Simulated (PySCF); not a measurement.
Computed beside measured shifts: tri(furan-2-yl)phosphine oxide (C12H9O4P)

System: tri(furan-2-yl)phosphine oxide (C12H9O4P), SMILES O=P(c1ccco1)(c1ccco1)c1ccco1.

Atom-mapped SMILES (hydrogens are numbered by the atom that bears them): [O:1]=[P:2]([c:3]1[cH:4][cH:5][cH:6][o:7]1)([c:8]1[cH:9][cH:10][cH:11][o:12]1)[c:13]1[cH:14][cH:15][cH:16][o:17]1

Computed with GIAO KT3/pcSseg-2, gas phase, PySCF SCF with an in-house response code, fitting set def2-universal-JFIT, grid level 2, non-relativistic, on the PBE0-D3(BJ)/def2-SVP geometry.

One optimised conformer. Values are averaged over the atoms that symmetry or fast rotation interchanges, on this one geometry and without vibrational averaging. Shifts are the reference shielding less the shielding here, at the same level (13C, 1H against isolated TMS; 17O against isolated H2O; 31P against isolated H3PO4); nuclei without a reference have shieldings only.

Question: What shifts does this level give for P2, and how do they compare with measurement?

Answer: 
```csv
atom,nucleus,computed / ppm,measured / ppm,computed less measured,measured against,medium of the measurement
P2,31P,-35.7,-11.3,-24.4,85 % H3PO4,CDCl3
```

Computed 19F and 31P shifts carry an offset from the reference molecule (CFCl3 is hard for DFT, lone H3PO4 or PH3 isn't the 85 % acid), so differences between compounds are more accurate than the values.

Measured values: supporting information or article, doi 10.1039/d6gc00878j.

Timing: the KT3/pcSseg-2 NMR shielding run behind this (26 atoms in its input) took 49 s (wall time) on 4 threads of Arm Neoverse N1, with a peak memory of 1.9 GiB. The host was shared with other jobs.
